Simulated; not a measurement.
`CCC[SiH2]S`, charge 0, multiplicity 1.

(1) Give a relaxed structure at PBE0-D4/def2-TZVP. (Best estimate.)

## Answers

(1) The program gave:
```xyz
15

C     2.155    0.526    0.158
C     0.784    0.124   -0.359
C    -0.317    0.288    0.684
Si   -2.030   -0.147    0.073
S    -2.190   -2.184   -0.579
H     2.436   -0.077    1.026
H     2.926    0.393   -0.605
H     2.166    1.575    0.467
H     0.540    0.720   -1.247
H     0.814   -0.919   -0.692
H    -0.352    1.328    1.036
H    -0.099   -0.327    1.565
H    -3.033   -0.041    1.164
H    -2.411    0.763   -1.042
H    -1.390   -2.022   -1.646
```
This is one stationary point; other conformers may exist.

Wall time of a run on this molecule (15 atoms): PBE0-D4/def2-TZVP relaxation, 12 s. It ran on one NVIDIA H100 GPU, with 2 threads of AMD EPYC 7R13. The host and GPU were shared with other jobs. The program was a development build.
